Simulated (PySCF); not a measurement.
# Removing the step error of a finite difference

System: CH₆ClFSi₂ (SMILES F[SiH2]C[SiH2]Cl), singlet, at a GFN2-xTB geometry. Level: CAMB3LYP/6-31G, polarisability run with PySCF. Sums are taken with unrounded values, so a last digit can differ.

Second differences of the energy in a field along z gave a polarisability along z of 57.262 bohr³ at step 0.005 and 57.684 bohr³ at step 0.05 (atomic units).

Question: Extrapolate to zero step.

Answer: The leading error of a symmetric difference goes as h², so A(h) = A0 + c h². Then c = (57.684 - (57.262))/(0.05² - 0.005²) = 170 (atomic units) and A0 = 57.262 - c × 0.005² = 57.258 bohr³. The analytic value from the same program and level is 57.258 bohr³: the smaller step missed it by 0.004, the extrapolation by 0.000.
